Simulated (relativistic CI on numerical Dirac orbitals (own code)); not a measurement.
# Electric-dipole transitions in Ac LXV

Calculated at this level of theory: Dirac-Coulomb-Breit CI, KLI orbitals optimised for each configuration, model QED, unscaled Slater integrals (own radial code, finite nucleus).

CI space (outside the closed core [Ne]): 3s²3p⁶3d⁷, 3s²3p⁵3d⁸, 3s²3p⁴3d⁹, 3s3p⁶3d⁸, 3p⁶3d⁹, 3s3p⁵3d⁹, 3s²3p⁶3d⁶4s, 3s²3p⁶3d⁶4p, 3s²3p⁴3d⁸4s, 3s²3p⁶3d⁶4d, 3s²3p⁴3d⁸4p, 3s²3p⁵3d⁷4s, 3s²3p⁶3d⁶4f, 3s²3p⁴3d⁸4d, 3s²3p⁵3d⁷4p, 3s3p⁵3d⁸4s, 3s²3p⁶3d⁵4s², 3s3p⁵3d⁸4p, 3s²3p⁵3d⁷4d, 3s²3p⁶3d⁵4s4p, 3s3p⁵3d⁸4d, 3s3p⁶3d⁷4s, 3s²3p⁵3d⁷4f, 3p⁶3d⁸4s, 3s²3p⁶3d⁶5s, 3s²3p⁶3d⁵4s4d, 3s3p⁶3d⁷4p, 3s²3p⁶3d⁶5p, 3s²3p⁵3d⁶4s², 3p⁶3d⁸4p, 3s²3p⁶3d⁶5d, 3s²3p⁶3d⁶5f, 3s3p⁶3d⁶4s², 3s²3p⁵3d⁷5s. Levels of other configurations are missing.

```csv
λ vac (nm),Lower,Upper,A (s⁻¹),E lower (Ry),E upper (Ry)
0.37269,3s²3p⁶3d⁷ ⁴F9/2 [1],3s²3p⁵3d⁷4s ⁴F°9/2 [320],2.44e+13,0.000,244.514
0.37704,3s²3p⁶3d⁷ ⁴F9/2 [1],3s²3p⁵3d⁷4s ²G°9/2 [280],2.91e+13,0.000,241.693
0.37768,3s²3p⁶3d⁷ ⁴F9/2 [1],3s²3p⁵3d⁷4s ⁴G°11/2 [271],3.80e+13,0.000,241.282
0.37909,3s²3p⁶3d⁷ ⁴F9/2 [1],3s²3p⁵3d⁷4s ⁴G°11/2 [257],2.77e+13,0.000,240.382
0.41445,3s²3p⁶3d⁷ ⁴F9/2 [1],3s²3p⁶3d⁶4p ²H°11/2 [165],2.37e+13,0.000,219.874
0.96021,3s²3p⁶3d⁷ ²H9/2 [15],3s²3p⁵3d⁸ ²F°7/2 [71],1.56e+13,25.294,120.197
0.96905,3s²3p⁶3d⁷ ⁴F9/2 [5],3s²3p⁵3d⁸ ²G°9/2 [59],6.63e+12,12.500,106.538
0.97268,3s²3p⁶3d⁷ ⁴F7/2 [4],3s²3p⁵3d⁸ ⁴D°7/2 [56],6.28e+12,11.945,105.631
0.97651,3s²3p⁵3d⁸ ²H°11/2 [35],3s²3p⁴3d⁹ ²G9/2 [90],2.11e+13,58.960,152.279
0.97697,3s²3p⁶3d⁷ ²H11/2 [9],3s²3p⁵3d⁸ ²G°9/2 [59],1.63e+13,13.263,106.538
0.97779,3s²3p⁶3d⁷ ²F7/2 [10],3s²3p⁵3d⁸ ²F°5/2 [62],1.31e+13,14.041,107.237
0.98535,3s²3p⁶3d⁷ ⁴P5/2 [7],3s²3p⁵3d⁸ ⁴D°7/2 [56],7.48e+12,13.150,105.631
1.0914,3s²3p⁵3d⁸ ⁴G°11/2 [20],3s3p⁶3d⁸ ⁴F9/2 [74],1.42e+13,44.381,127.878
1.8743,3s²3p⁶3d⁷ ⁴F9/2 [1],3s²3p⁵3d⁸ ⁴D°7/2 [25],4.24e+12,0.000,48.620
1.8896,3s²3p⁶3d⁷ ⁴F7/2 [4],3s²3p⁵3d⁸ ⁴D°5/2 [37],2.19e+12,11.945,60.170
1.8965,3s²3p⁶3d⁷ ⁴F9/2 [5],3s²3p⁵3d⁸ ²G°7/2 [38],3.48e+12,12.500,60.549
1.9096,3s²3p⁶3d⁷ ²D5/2 [3],3s²3p⁵3d⁸ ²P°3/2 [28],3.09e+12,2.002,49.722
1.9166,3s²3p⁶3d⁷ ²H11/2 [9],3s²3p⁵3d⁸ ²G°9/2 [40],3.28e+12,13.263,60.810
1.9442,3s²3p⁶3d⁷ ²D5/2 [3],3s²3p⁵3d⁸ ²D°5/2 [27],2.16e+12,2.002,48.872
1.9744,3s²3p⁶3d⁷ ⁴F9/2 [1],3s²3p⁵3d⁸ ⁴F°9/2 [23],2.12e+12,0.000,46.155
```

Terms are leading LS components. Brackets give the number of a level in order of energy, since labels repeat. The list gives strong lines, with weight on those to low levels, without lines whose two gauges differ by over a factor of 2.5, among the lowest 400 of 9870 levels, so that lines to higher ones, which can be the strongest, are missing. Levels whose partners in the same complex of configurations lie outside the list can be far off, and so can their lines. Rates are taken at the computed energies, electric ones in the length gauge.

At this charge energies of transitions that change n are usually good to better than 1 %, and those within a shell (Δn = 0) to a few per cent.

LS names give the leading component of a level, which can be under half, so a name can repeat, a term be missing and a line seem to break the LS rules.

Run time: the calculation behind this took 9.9 s of wall time on one thread (processor not recorded).
